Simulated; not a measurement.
Species: the tellurium ion Te2+. Configuration: [Kr] 4d10 5s2 5p1 5d1 (not the ground configuration).

Calculated with a radial shooting solver on a logarithmic mesh with Libxc functionals: scalar-relativistic Kohn-Sham, r2SCAN, spin-polarised, spherical densities, finite nucleus; open shells are filled with parallel spins first (spin-orbit coupling, left out, can overturn this in heavy ions); meta-GGA in the generalised Kohn-Sham scheme; Fermi nuclear charge, rms radius 4.7423 fm.

Energy parts (Ry):
total: -13587.43046
kinetic: 14236.32885
electron-nucleus: -32786.04635
Hartree: 5313.09491
exchange-correlation: -350.80787

Orbitals (lengths in bohr, moments of r in powers of bohr; r(max) is where P^2 peaks):
| orbital | occ. | eigenvalue (Ry) | r(max) | <r^4> |
|---|---|---|---|---|
| 1s up | 1 | -2330.460 | 0.01794 | 2.877e-06 |
| 1s down | 1 | -2330.456 | 0.01794 | 2.877e-06 |
| 2s up | 1 | -359.9983 | 0.1013 | 0.0004929 |
| 2s down | 1 | -359.9956 | 0.1013 | 0.0004929 |
| 2p up | 3 | -323.1140 | 0.08125 | 0.0003563 |
| 2p down | 3 | -323.1098 | 0.08125 | 0.0003563 |
| 3s up | 1 | -73.45286 | 0.2922 | 0.02125 |
| 3s down | 1 | -73.45038 | 0.2922 | 0.02125 |
| 3p up | 3 | -61.38137 | 0.2860 | 0.02244 |
| 3p down | 3 | -61.37785 | 0.2860 | 0.02244 |
| 3d up | 5 | -43.16042 | 0.2382 | 0.01996 |
| 3d down | 5 | -43.15588 | 0.2383 | 0.01996 |
| 4s up | 1 | -14.03991 | 0.7017 | 0.6464 |
| 4s down | 1 | -14.02885 | 0.7019 | 0.6473 |
| 4p up | 3 | -10.28024 | 0.7382 | 0.9027 |
| 4p down | 3 | -10.27050 | 0.7385 | 0.9015 |
| 4d up | 5 | -4.77821 | 0.8097 | 2.087 |
| 4d down | 5 | -4.76356 | 0.8099 | 2.032 |
| 5s up | 1 | -2.62827 | 1.758 | 28.36 |
| 5s down | 1 | -2.51039 | 1.737 | 26.46 |
| 5p up | 1 | -1.83074 | 2.031 | 54.41 |
| 5p down | 0 | -1.66649 | 1.992 | 45.41 |
| 5d up | 1 | -0.86190 | 2.886 | 261.3 |

The highest occupied level is 5d up at -11.727 eV. The configuration is held as typed, so some empty levels lie below it. The density falls to 0.001 e/bohr^3 at r = 4.34 bohr. Spin moment in Bohr magnetons: 2. Summed over all electrons, <r^2> = 46.53 bohr^2, which gives a Langevin (diamagnetic) susceptibility term of -36.9 x 10^-6 cm^3/mol. The electron density at the nucleus is 2.349e+05 e/bohr^3 (large components only). The spin density at the nucleus is -3.757 e/bohr^3 (1s -0.257, 2s 0.010, 3s 0.179, 4s 0.630, 5s -4.320).

Time and hardware: the run behind this took 0.16 s (wall time) on one thread (processor not recorded).
